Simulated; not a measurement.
Reaction (formal hydrolysis of a B–Si bond): `CB(O)[SiH2]I` + H₂O → `CB(O)O` + `[SiH3]I`

Computed with an electronic-structure code on PBE0-D4/def2-TZVP structures; ΔE is electronic, products minus reactants. CBS: MP2 limit from def2 TZ/QZ plus the TZ coupled-cluster correction, frozen cores. This one scheme is used for every species. Functionals use def2-TZVPP. B3LYP here is the variant with VWN-RPA as its local correlation; programs differ in this. Elements past krypton have def2 core potentials. For I outer-core shells are correlated without core-valence functions, which leaves a few kJ/mol of doubt a bond. Each species was taken in one conformer, which may not be the lowest.

`CB(O)[SiH2]I`:

Cartesian coordinates in Å:
```
C 0.303 0.451 1.566
B -0.470 -0.140 0.346
O -1.788 -0.426 0.486
Si 0.458 -0.432 -1.448
I 0.622 1.798 -2.479
H -0.348 0.651 2.419
H 0.820 1.376 1.289
H 1.091 -0.242 1.884
H -2.208 -0.789 -0.298
H -0.319 -1.276 -2.400
H 1.841 -0.969 -1.365
```

H₂O:

```xyz
3

O    -0.310   -0.123   -0.200
H    -0.202    0.716    0.253
H     0.513   -0.593   -0.053
```

`CB(O)O`:

Z-matrix (Å, degrees):
```
C
B 1 1.566
H 1 1.091 2 111.9
H 1 1.096 2 109.3 3 118.3
H 1 1.091 2 112.0 3 -123.3
O 2 1.370 1 118.5 3 -29.5
O 2 1.370 1 118.5 3 151.5
H 6 0.960 2 115.6 1 -178.2
H 7 0.960 2 115.6 1 178.2
```

`[SiH3]I`:

Z-matrix (Å, degrees):
```
Si
I 1 2.439
H 1 1.481 2 108.4
H 1 1.481 2 108.5 3 -120.0
H 1 1.481 2 108.5 3 120.0
```

```csv
level,ΔE (kJ/mol),difference from CCSD(T)/CBS
r2SCAN-D4,-138.9,-4.7
PBE0-D4,-129.4,4.8
B2PLYP,-146.6,-12.4
r2SCAN,-140.9,-6.7
B3LYP,-148.1,-13.9
HF/def2-TZVPP,-167.1,-32.9
MP2/def2-TZVPP,-140.6,-6.4
SCS-MP2/def2-TZVPP,-144.7,-10.5
HF/def2-QZVPP,-167.4,-33.2
CCSD/CBS(def2),-138.3,-4.1
CCSD(T)/CBS,-134.2,0
```

Largest T1 diagnostic among the species: 0.012.

The D4 term adds +10.1 kJ/mol with B3LYP and +6.0 kJ/mol with PBE0; it sums over pairs of atoms, weighted by their polarisabilities, and B3LYP, whose exchange is more repulsive, gets the larger term. In def2-TZVPP, CCSD(T) changes the Hartree–Fock value by +28.0 kJ/mol (the triples alone add +4.1 kJ/mol) and MP2 changes it by +26.5 kJ/mol.

CCSD(T)/CBS has its own doubt, a few kJ/mol and more with outer-core shells, so smaller differences from it don't rank the levels.

Wall-clock times of runs on species here (3 to 11 atoms): PBE0-D4/def2-TZVPP single point (4 runs), 0.2 to 3.4 s each on 2 to 4 threads; r2SCAN-D4/def2-TZVPP single point (4 runs), 0.45 to 4.3 s each on 2 to 4 threads; CCSD(T)/def2-QZVPP single point (2 runs), 1.4 to 10 s each on 2 threads, plus one NVIDIA H100 GPU for one of the runs; MP2/def2-QZVPP single point (2 runs), 6.5 to 15 s each on 2 to 4 threads; PBE0-D4/def2-TZVP relaxation (4 runs), 0.8 to 83 s each on 2 to 4 threads; PBE0-D4/def2-TZVP vibrational analysis (3 runs), 0.8 s to 3.3 min each on 2 threads. The processor was Intel Xeon Platinum 8559C (where recorded). Some hosts and some GPUs were shared, and the program was a development build.
